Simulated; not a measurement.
**A geometry optimisation of CH9AlGaNO with r2SCAN-D4/def2-SVP**

The starting geometry of this gas-phase singlet was optimised with GFN2-xTB.

```yaml
atoms:
  - { symbol: C, position_ang: [-1.0462, -2.2849, -0.8726] }
  - { symbol: Al, position_ang: [1.7465, -1.3037, -0.5767] }
  - { symbol: Ga, position_ang: [0.0971, 0.1012, -2.4305] }
  - { symbol: N, position_ang: [2.0394, 0.1342, -1.9091] }
  - { symbol: O, position_ang: [0.0385, -1.4034, -1.1334] }
  - { symbol: H, position_ang: [-1.6387, -2.4140, -1.7841] }
  - { symbol: H, position_ang: [-0.6581, -3.2531, -0.5496] }
  - { symbol: H, position_ang: [-1.6854, -1.8734, -0.0881] }
  - { symbol: H, position_ang: [1.7847, -0.6679, 0.8338] }
  - { symbol: H, position_ang: [2.4793, -2.5869, -1.0362] }
  - { symbol: H, position_ang: [2.6935, -0.1243, -2.6521] }
  - { symbol: H, position_ang: [2.3974, 1.0092, -1.5215] }
  - { symbol: H, position_ang: [-0.1904, -0.5015, -3.8261] }
  - { symbol: H, position_ang: [-0.7088, 1.3047, -1.8913] }
```

Predict what it relaxes into with r2SCAN-D4/def2-SVP.

It keeps its bonds.

The energy falls by 0.13 eV over 20 steps:

```csv
step,E − E(last) (eV)
1,0.128
3,0.005
5,0.002
7,0.001
9,0.000
12,0.000
14,0.000
16,0.000
18,0.000
20,0.000
```

Final geometry (Å):

```xyz
14

C    -1.0599   -2.2359   -0.8567
Al    1.7883   -1.3554   -0.6155
Ga    0.0670    0.0881   -2.4857
N     1.9877    0.1288   -1.8854
O     0.0440   -1.4338   -1.2290
H    -1.6431   -2.5204   -1.7485
H    -0.7105   -3.1602   -0.3682
H    -1.7213   -1.6964   -0.1566
H     1.8660   -0.8185    0.8859
H     2.6249   -2.6339   -1.0760
H     2.6484   -0.0410   -2.6469
H     2.2571    1.0203   -1.4637
H    -0.0647   -0.4763   -3.9351
H    -0.7349    1.2708   -1.8562
```

The end wasn't checked by frequencies. Run with an electronic-structure code, 2.3 min on 2 threads of Intel(R) Xeon(R) Processor @ 2.50GHz (Skylake/Cascade Lake), on a shared host.
